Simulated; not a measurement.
Reactions of BH$_{3}$O$_{2}$S, SMILES `OB(O)S`.

Isolated molecules relaxed with PBE0-D4/def2-TZVP; ΔE leaves out vibrations. CCSD(T)/CBS adds triple-zeta CCSD(T) − MP2 to the extrapolated MP2 energy (def2 sets, frozen cores). This one scheme is used for every species. DFT in def2-TZVPP. B3LYP here is the variant with VWN-RPA as its local correlation; programs differ in this. Open shells (•) are unrestricted, without spin–orbit coupling. Elements past krypton have def2 core potentials. For In, Se, Te outer-core shells are correlated without core-valence functions, which leaves a few kJ/mol of doubt a bond. Scalar relativity is left out up to krypton. Each species was taken in one conformer, which may not be the lowest.

```json
{"reaction": "`OB(O)S` + `O=CO[SiH3]` → `O=COB(O)S` + silanol", "CCSD(T)/CBS(def2) (kJ/mol)": "7"}
{"reaction": "`OB(O)S` + toluene → `CB(O)S` + phenol", "CCSD(T)/CBS(def2) (kJ/mol)": "?"}
{"reaction": "`OB(O)S` + `[Se]=C[TeH]` → `OB(O)[TeH]` + `SC=[Se]`", "CCSD(T)/CBS(def2) (kJ/mol)": "20"}
{"reaction": "`OB(O)S` + `F[C](F)F`• → `OB(O)[S]`• + trifluoromethane", "CCSD(T)/CBS(def2) (kJ/mol)": "-82"}
{"reaction": "`OB(O)S` + `CC(=N)F` → `OBS` + `N=C(F)CO`", "CCSD(T)/CBS(def2) (kJ/mol)": "207"}
{"reaction": "`OB(O)S` + `[SiH3][TeH]` → `OB(O)[Te][SiH3]` + H₂S", "CCSD(T)/CBS(def2) (kJ/mol)": "?"}
{"reaction": "`OB(O)S` + `C[CH2][In]([OH])[Cl]` → `CCB(O)S` + `[OH][In]([OH])[Cl]`", "CCSD(T)/CBS(def2) (kJ/mol)": "78"}
{"reaction": "`OB(O)S` + `N[SiH2]N[SiH](N)Cl` → `OB(S)Cl` + `N[SiH2]N[SiH](N)O`", "CCSD(T)/CBS(def2) (kJ/mol)": "?"}
{"reaction": "`OB(O)S` + `OB(F)[SiH2][SiH3]` → `OB(S)[SiH2][SiH3]` + `OB(O)F`", "CCSD(T)/CBS(def2) (kJ/mol)": "-15"}
{"reaction": "`OB(O)S` + HCl → `OB(O)Cl` + H₂S", "CCSD(T)/CBS(def2) (kJ/mol)": "-30"}
```

Problem. Fill in the missing values. (Estimate.)

Solution. The program gave: `OB(O)S` + toluene → `CB(O)S` + phenol: +138.5 kJ/mol; `OB(O)S` + `[SiH3][TeH]` → `OB(O)[Te][SiH3]` + H₂S: +10.3 kJ/mol; `OB(O)S` + `N[SiH2]N[SiH](N)Cl` → `OB(S)Cl` + `N[SiH2]N[SiH](N)O`: +26.8 kJ/mol.

Largest T1 diagnostic: 0.017, for `SC=[Se]`.

Wall-clock times of runs on species here (2 to 15 atoms): PBE0-D4/def2-TZVPP single point (30 runs), 0.2 to 10 s each on 2 to 4 threads, plus one NVIDIA H100 GPU for 4 of the runs; PBE0-D4/def2-TZVP vibrational analysis (25 runs), 1.5 s to 4 min each on 2 to 4 threads, plus one NVIDIA H100 GPU for 2 of the runs. They ran on various AMD EPYC, Arm Neoverse and Intel Xeon processors (where recorded). Some hosts and some GPUs were shared with other jobs. The program was a development build.
